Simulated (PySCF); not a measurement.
A mixed set of molecules.

All values: CAM-B3LYP/def2-SVPD (PySCF) at PBE0-D3(BJ)/def2-SVP geometries, gas phase, one conformer each. Core orbitals are frozen in the response; Δα² is half the sum of the squared differences of the principal polarisabilities.

Question: Rank by HOMO–LUMO gap, lowest first.
A. `C=CC(Cl)(Cl)Cl`
B. `C=C1C(=C)[C@H](F)[C@@H]1OC`
C. `O=C1C[C@@H]2CC[C@H]1[C@H]2F`
D. `B(CO)(F)F`
E. `BPBOC`
F. `C#C[C@@H]1CC[C@@]1(F)OC`

Answer: B (7.67 eV), E (7.86 eV), C (9.08 eV), A (9.64 eV), F (10.15 eV), D (10.44 eV).

Question: Rank by mean static polarisability, lowest first.
A. `OCB(F)F`
B. `O=C1C[C@@H]2CC[C@H]1[C@H]2F`
C. `CCOCC(=O)O`
D. `C#C[C@@H]1CC[C@@]1(F)OC`
E. `O([C@@H]1C(C([C@@H]1F)=C)=C)C`
F. `C=CC(Cl)(Cl)Cl`

Answer: A (4.72 Å³), C (9.20 Å³), B (11.44 Å³), F (11.70 Å³), D (12.44 Å³), E (13.54 Å³).

Question: Rank by vertical ionisation energy (ΔSCF), highest first.
A. `C1(C(=C)[C@@H](OC)[C@@H]1F)=C`
B. `C#C[C@@H]1CC[C@@]1(F)OC`
C. `C=CC(Cl)(Cl)Cl`
D. `OCB(F)F`

Answer: D (11.14 eV), C (10.55 eV), B (9.67 eV), A (8.94 eV).

All values together:

| SMILES | formula | μ (D) | HOMO (eV) | LUMO (eV) | α (Å³) | Δα (Å³) | electrons | α per electron (Å³) | ΔSCF removal energy (eV) |
| --- | --- | --- | --- | --- | --- | --- | --- | --- | --- |
| C=C1C(=C)[C@H](F)[C@@H]1OC | C7H9FO | 1.94 | -8.29 | -0.62 | 13.54 | 5.79 | 68 | 0.199 | 9.00 |
| C=C1C(=C)[C@@H](OC)[C@@H]1F | C7H9FO | 0.62 | -8.24 | -0.41 | 13.55 | 6.16 | 68 | 0.199 | 8.94 |
| BPBOC | CH7B2OP | 2.55 | -8.20 | -0.34 | 11.79 | 6.89 | 46 | 0.256 | 9.00 |
| OCB(F)F | CH3BF2O | 0.89 | -9.81 | 0.64 | 4.72 | 0.95 | 40 | 0.118 | 11.14 |
| C=CC(Cl)(Cl)Cl | C3H3Cl3 | 1.93 | -9.70 | -0.06 | 11.70 | 2.46 | 72 | 0.162 | 10.55 |
| O=C1C[C@@H]2CC[C@H]1[C@H]2F | C7H9FO | 2.28 | -8.74 | 0.35 | 11.44 | 1.70 | 68 | 0.168 | – |
| C#C[C@@H]1CC[C@@]1(F)OC | C7H9FO | 1.39 | -8.90 | 1.25 | 12.44 | 4.18 | 68 | 0.183 | 9.67 |
| CCOCC(=O)O | C4H8O3 | 1.64 | -9.16 | 0.91 | 9.20 | 2.72 | 56 | 0.164 | – |

Conformers: `[CH2:1]=[C:2]1[C:3](=[CH2:4])[C@H:5]([F:6])[C@@H:7]1[O:8][CH3:9]` with C5–C7–O8–C9 79°; `[CH2:1]=[C:2]1[C:3](=[CH2:4])[C@@H:5]([O:6][CH3:7])[C@@H:8]1[F:9]` with C3–C5–O6–C7 -178°, C1–C2–C3–C4 32°, C2–C3–C5–O6 -138°, C3–C5–C8–F9 137°, C1–C2–C8–C5 157°; `[BH2:1][PH:2][BH:3][O:4][CH3:5]` with H–B1–P2–B3 157° and -29°, B1–P2–B3–O4 -152°, P2–B3–O4–C5 -178°; `[OH:1][CH2:2][B:3]([F:4])[F:5]` with H–O1–C2–B3 -37°, O1–C2–B3–F4 -170°; `[CH:1]#[C:2][C@@H:3]1[CH2:4][CH2:5][C@@:6]1([F:7])[O:8][CH3:9]` with C5–C6–O8–C9 171°, C2–C3–C4–C5 -140°, C3–C4–C5–C6 18°, C4–C5–C6–F7 93°, C2–C3–C6–C5 140°; `[CH3:1][CH2:2][O:3][CH2:4][C:5](=[O:6])[OH:7]` with C1–C2–O3–C4 177°, C2–O3–C4–C5 -76°, O3–C4–C5–O6 169°, C4–C5–O7–H -179°.

A dash marks a removal energy that wasn't run or isn't settled.

By how much does the ΔSCF value exceed −ε(HOMO) over the species that have both?

By 0.70 to 1.33 eV, 0.86 eV on average, over 6 species.

Time and hardware: 8 timed runs behind this (TDDFT CAM-B3LYP/def2-SVPD; inputs of 8 to 18 atoms) needed 26 s to 8 min of wall time each (median 2.1 min), on one thread of Arm Neoverse V1 (where recorded). Some hosts were shared with other jobs, which can slow a run.
